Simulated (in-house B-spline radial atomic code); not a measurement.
Orbital energies and mean radii along the 39-electron series, configuration [Kr] 4d3. The effective charge is n√(-2ε), a non-relativistic measure. Computed with a radial B-spline atomic code at the basis-set limit: Dirac-Hartree-Fock, average of the configuration, finite nuclei.

For ions that NIST doesn't list, the configuration is carried over from the isoelectronic series.

```json
{"ion": "Rg72+", "Z": "111", "energy of 3d5/2 (Eh)": "-389.25", "mean radius of 3d5/2 (bohr)": "0.10951", "energy of 3p3/2 (Eh)": "-432.5", "mean radius of 3p3/2 (bohr)": "0.12125", "energy of 3d3/2 (Eh)": "-405.76", "mean radius of 3d3/2 (bohr)": "0.10349", "effective charge of 3d5/2": "83.705"}
{"ion": "Cn73+", "Z": "112", "energy of 3d5/2 (Eh)": "-398.61", "mean radius of 3d5/2 (bohr)": "0.10834", "energy of 3p3/2 (Eh)": "-442.92", "mean radius of 3p3/2 (bohr)": "0.11988", "energy of 3d3/2 (Eh)": "-415.82", "mean radius of 3d3/2 (bohr)": "0.10226", "effective charge of 3d5/2": "84.705"}
{"ion": "Fl75+", "Z": "114", "energy of 3d5/2 (Eh)": "-417.66", "mean radius of 3d5/2 (bohr)": "0.10606", "energy of 3p3/2 (Eh)": "-464.15", "mean radius of 3p3/2 (bohr)": "0.11721", "energy of 3d3/2 (Eh)": "-436.34", "mean radius of 3d3/2 (bohr)": "0.099886", "effective charge of 3d5/2": "86.705"}
{"ion": "Mc76+", "Z": "115", "energy of 3d5/2 (Eh)": "?", "mean radius of 3d5/2 (bohr)": "?", "energy of 3p3/2 (Eh)": "?", "mean radius of 3p3/2 (bohr)": "?", "energy of 3d3/2 (Eh)": "?", "mean radius of 3d3/2 (bohr)": "?", "effective charge of 3d5/2": "?"}
{"ion": "Lv77+", "Z": "116", "energy of 3d5/2 (Eh)": "?", "mean radius of 3d5/2 (bohr)": "?", "energy of 3p3/2 (Eh)": "?", "mean radius of 3p3/2 (bohr)": "?", "energy of 3d3/2 (Eh)": "?", "mean radius of 3d3/2 (bohr)": "?", "effective charge of 3d5/2": "?"}
{"ion": "Ts78+", "Z": "117", "energy of 3d5/2 (Eh)": "-447.04", "mean radius of 3d5/2 (bohr)": "0.10282", "energy of 3p3/2 (Eh)": "-497.02", "mean radius of 3p3/2 (bohr)": "0.1134", "energy of 3d3/2 (Eh)": "-468.12", "mean radius of 3d3/2 (bohr)": "0.096487", "effective charge of 3d5/2": "89.704"}
{"ion": "Og79+", "Z": "118", "energy of 3d5/2 (Eh)": "-457.05", "mean radius of 3d5/2 (bohr)": "0.10178", "energy of 3p3/2 (Eh)": "-508.25", "mean radius of 3p3/2 (bohr)": "0.11218", "energy of 3d3/2 (Eh)": "-478.98", "mean radius of 3d3/2 (bohr)": "0.095396", "effective charge of 3d5/2": "90.702"}
```

Task: Fill in the row of Mc76+.

Result: energy of 3d5/2 (Eh): -427.34; mean radius of 3d5/2 (bohr): 0.10496; energy of 3p3/2 (Eh): -474.97; mean radius of 3p3/2 (bohr): 0.11592; energy of 3d3/2 (Eh): -446.8; mean radius of 3d3/2 (bohr): 0.098731; effective charge of 3d5/2: 87.705.

Task: Fill in the row of Lv77+.

Result: energy of 3d5/2 (Eh): -437.14; mean radius of 3d5/2 (bohr): 0.10388; energy of 3p3/2 (Eh): -485.93; mean radius of 3p3/2 (bohr): 0.11465; energy of 3d3/2 (Eh): -457.4; mean radius of 3d3/2 (bohr): 0.097598; effective charge of 3d5/2: 88.704.

Task: How does the screening of 3d5/2 change?

Result: Z less the effective charge goes from 27.29 at Z = 111 to 27.30 at Z = 118.

Timing: 7 timed runs behind this needed 0.6 to 1.2 s of wall time each (median 0.71 s), on one thread (processor not recorded).
